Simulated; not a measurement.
`CC1=CC(C)=[O+][Sn-]([CH3])[O]1` + HCl → `CC1=CC(C)=[O+][Sn-]([Cl])[O]1` + CH₄  (ligand exchange at the Sn–C bond)

Isolated molecules relaxed with PBE0-D4/def2-TZVP; ΔE leaves out vibrations. CCSD(T)/CBS adds triple-zeta CCSD(T) − MP2 to the extrapolated MP2 energy (def2 sets, frozen cores). This one scheme is used for every species. Functionals use def2-TZVPP. HSE06 is defined as in plane-wave codes. def2 core potentials past Kr. For Sn outer-core shells are correlated without core-valence functions, which leaves a few kJ/mol of doubt a bond.

CCSD(T)/CBS gives -178.5 kJ/mol.

Another level gave -186.5 kJ/mol. Which?
A. CCSD(T)/def2-TZVPP
B. LDA (SPW92)/def2-TZVPP
C. r2SCANh-D4/def2-TZVPP
D. HSE06/def2-TZVPP

C. r2SCANh-D4 -186.5, LDA (SPW92) -174.0, HSE06 -182.2, CCSD(T)/def2-TZVPP -169.7 kJ/mol.

Largest T1 diagnostic among the species: 0.017.

In def2-TZVPP, CCSD(T) changes the Hartree–Fock value by +26.2 kJ/mol (the triples alone add +1.7 kJ/mol) and MP2 changes it by +21.0 kJ/mol. From BLYP to BHLYP (50 % exact exchange), in def2-TZVPP and without D4, ΔE moves by −3.7 kJ/mol.

CCSD(T)/CBS has its own doubt, a few kJ/mol and more with outer-core shells, so smaller differences from it don't rank the levels.

Wall-clock times of runs on species here (2 to 19 atoms): PBE0-D4/def2-TZVP vibrational analysis (2 runs), 1.5 to 1.7 s each on 2 threads; CCSD(T)/def2-TZVPP single point (4 runs), 0.25 to 44 s each on 2 to 5 threads, plus one NVIDIA H100 GPU for 2 of the runs. The processor was AMD EPYC 7R13 (where recorded). Some hosts and some GPUs were shared, and the program was a development build.
